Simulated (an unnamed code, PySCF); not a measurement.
Reaction R1 → P1, each structure at its B3LYP-D3(BJ)/def2-TZVP stationary point, reached from a drawn start; harmonic modes at that level show minima.
R1, FH7OSiSn (SMILES F.[SiH3][O][SnH3]) (charge 0, multiplicity 1, Z-matrix in Å and degrees):
```
O
Si 1 1.6482
H 2 1.4781 1 108.03
H 2 1.4835 3 109.85 1 -120.56
H 2 1.4835 3 109.85 4 -118.88
H 1 1.6263 2 124.37 3 0.11
F 6 0.9524 1 164.60 2 179.71
Sn 1 2.0118 6 103.12 7 -0.07
H 8 1.6992 1 104.43 6 -60.48
H 8 1.6992 9 115.06 1 -113.88
H 8 1.7080 9 113.64 10 -133.45
```
P1, FH7OSiSn (SMILES O[SiH3].[F][SnH3]) (charge 0, multiplicity 1):
```xyz
11

F     -0.076    -0.885    -1.824
Sn    -1.886    -0.472    -1.170
H     -2.100     1.179    -1.510
H     -1.849    -0.894     0.476
H     -2.847    -1.509    -2.125
Si     1.592     0.452     1.399
O      0.864     0.869    -0.019
H      3.048     0.223     1.229
H      0.997    -0.782     1.974
H      1.370     1.580     2.327
H      0.889     0.238    -0.757
```

P less R. No zero-point or thermal terms; no spin–orbit coupling. One arrangement of each flexible species, with no search for the lowest. No counterpoise correction.

Frozen-core correlation throughout. In cc and def2 sets filled d and f shells under p-block atoms count as core.

The values were computed with the unnamed code (Gaussian basis) for Hartree–Fock, density functionals and correlated methods; PySCF for the D3/D4 terms. No computed number here is a measurement. Elements past Kr take the def2 small-core potentials, without spin–orbit coupling.

Total energies in hartree:

```csv
structure,PBE/def2-TZVPPD,B3LYP-D3(BJ)/def2-TZVPPD,CCSD(T)/def2-TZVPPD
R1,-682.852760,-683.321001,-681.630169
P1,-682.857856,-683.325359,-681.633602
```

Task: Work out the reaction energy at each level in meV (1 hartree = 27211.38625 meV), and say how far PBE/def2-TZVPPD lies from CCSD(T)/def2-TZVPPD.

Result: 
- PBE/def2-TZVPPD: (-682.857856) − (-682.852760) = -0.005096 hartree = -138.7 meV
- B3LYP-D3(BJ)/def2-TZVPPD: (-683.325359) − (-683.321001) = -0.004358 hartree = -118.6 meV
- CCSD(T)/def2-TZVPPD: (-681.633602) − (-681.630169) = -0.003433 hartree = -93.4 meV
PBE/def2-TZVPPD less CCSD(T)/def2-TZVPPD: -45.3 meV. CCSD(T)/def2-TZVPPD is the level counted from, the highest shown, and no exact or measured value.

The unnamed code is a first-principles code.
